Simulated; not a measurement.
Removal energies from the livermorium ion Lv20+, [Hg] 5f14 6p(1/2: 2, 3/2: 0), by Delta-SCF beside the eigenvalue of the level emptied. All-electron calculation, Dirac Kohn-Sham, relativistic LDA (MacDonald-Vosko exchange, VWN5 correlation), spin-unpolarised, spherical densities, finite nucleus; Fermi nuclear charge, rms radius of each element as measured or else 0.836 A^(1/3) + 0.57 fm. Program: a radial shooting solver on a logarithmic mesh with Libxc functionals. Sub-shells are occupied by j as written (lower j first in brackets).

5f7/2: final configuration [Hg] 5f(5/2: 6, 7/2: 7) 6p(1/2: 2, 3/2: 0); Delta-SCF (eV) 513.39; -eigenvalue (eV) 496.38
6p1/2: final configuration [Hg] 5f14 6p(1/2: 1, 3/2: 0); Delta-SCF (eV) 518.62; -eigenvalue (eV) 505.17
5f5/2: final configuration [Hg] 5f(5/2: 5, 7/2: 8) 6p(1/2: 2, 3/2: 0); Delta-SCF (eV) 522.84; -eigenvalue (eV) 505.60
6s1/2: final configuration [Xe] 4f14 5d10 5f14 6s1 6p(1/2: 2, 3/2: 0); Delta-SCF (eV) 566.13; -eigenvalue (eV) 552.23

Run times: 5 timed runs behind this took 0.24 s of wall time each, on one thread (processor not recorded).
